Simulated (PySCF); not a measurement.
Donors bound to Ga(CH3)3. All species are isolated molecules in the gas phase. One relaxed conformer stands for each flexible species; it need not be the lowest. Strings in code marks are SMILES.

The charge on the central atom (Mulliken) from two functionals at the same geometries (PBE0-D3(BJ)/def2-SVP), both in PySCF: PBE-D3(BJ)/def2-TZVP and B3LYP-D3(BJ)/def2-TZVP. B3LYP has the VWN-RPA correlation part, as in Gaussian. 

```
species                                      PBE-D3(BJ)/def2-TZVP (e)  B3LYP-D3(BJ)/def2-TZVP (e)
-------------------------------------------  ------------------------  --------------------------
adduct with NH3 ([Ga(CH3)3(NH3)])                                0.25                        0.37
adduct with O(CH3)2 ([Ga(CH3)3(O(CH3)2)])                        0.33                        0.46
adduct with pyridine ([Ga(CH3)3(pyridine)])                      0.23                        0.35
adduct with H2S ([Ga(CH3)3(H2S)])                                0.25                        0.36
adduct with CH3OH ([Ga(CH3)3(CH3OH)])                            0.31                        0.43
adduct with S(CH3)2                                              0.29                        0.41
```

Over these rows, drawn at random from the members with no instability flagged (it was tested for open shells, ions and some series alone), PBE minus B3LYP-D3(BJ): mean -0.12 e, from -0.13 e to -0.11 e.
